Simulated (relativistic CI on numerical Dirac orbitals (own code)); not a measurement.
Method of calculation: Dirac-Coulomb-Breit CI, KLI orbitals optimised for each configuration, model QED (radiative potential, 1s self-energy scaled to tabulated hydrogen-like ionisation energies), unscaled Slater integrals (own radial code, finite nucleus).

Configuration list (outside the closed core [Ne]): 3s²3p⁶3d², 3s²3p⁵3d³, 3s3p⁶3d³, 3s²3p⁶3d4s, 3s²3p⁶3d4p, 3s²3p⁶3d4d, 3s²3p⁵3d²4s, 3s²3p⁶3d4f, 3s²3p⁵3d²4p, 3s²3p⁶4s², 3s²3p⁶4s4p, 3s²3p⁵3d²4d, 3s²3p⁶3d5s, 3s3p⁶3d²4s, 3s²3p⁶3d5p, 3s²3p⁶4p4d, 3s²3p⁶3d5d, 3s²3p⁶3d5f, 3s3p⁶3d²4p, 3s²3p⁶3d5g, 3s²3p⁶3d6p, 3s²3p⁶3d6f, 3p⁶3d⁴, 3p⁵3d⁵, 3p⁵3d⁴4s, 3s²3p⁶4s4d, 3s²3p⁵4s²4d, 3s²3p⁶4p², 3s²3p⁵4s4p², 3p⁶3d³4s, 3p⁵3d³4s², 3s3p⁶3d4s², 3s3p⁶4s²4p, 3s3p⁶4s²4d. Double excitations out of closed p, d and f shells are left out; levels of such configurations are missing from the list, as are those of other unlisted configurations, and high levels can miss mixing partners. These lack a partner that the ground configuration has and come out too high: 3s²3p⁵3d²4p, 3s²3p⁵3d²4d.

At this charge energies of transitions that change n are usually good to better than 1 %, and those within a shell (Δn = 0) to a few per cent.

Outline of the computed level scheme of Bh LXXXVIII. Lowest level of each configuration: 3s²3p⁶3d² ³F2 at 0.00 eV; 3s²3p⁵3d³ ³D°2 at 451.03 eV.

Some strong electric-dipole decays among the lowest 45 levels: 3s²3p⁵3d³ ³D°1 → 3s²3p⁶3d² ³P0 (7.3e+12 s⁻¹); 3s²3p⁵3d³ ³D°1 → 3s²3p⁶3d² ³F2 (6.9e+12 s⁻¹); 3s²3p⁵3d³ ³G°3 → 3s²3p⁶3d² ³F2 (6.8e+12 s⁻¹); 3s²3p⁵3d³ ³F°2 → 3s²3p⁶3d² ³F2 (6.5e+12 s⁻¹); 3s²3p⁵3d³ ³P°2 → 3s²3p⁶3d² ³F2 (1.1e+12 s⁻¹); 3s²3p⁵3d³ ³D°3 → 3s²3p⁶3d² ³F2 (8.3e+11 s⁻¹); 3s²3p⁵3d³ ³D°1 → 3s²3p⁶3d² ³F2 (6.8e+11 s⁻¹); 3s²3p⁵3d³ ³D°2 → 3s²3p⁶3d² ³P1 (4.1e+11 s⁻¹).

LS names give the leading component of a level, which can be under half, so a name can repeat, a term be missing and a line seem to break the LS rules.

Time and hardware: the calculation behind this took 5.4 s of wall time on one thread of Intel Xeon Platinum 8259CL (Skylake/Cascade Lake). The host was shared with other jobs.
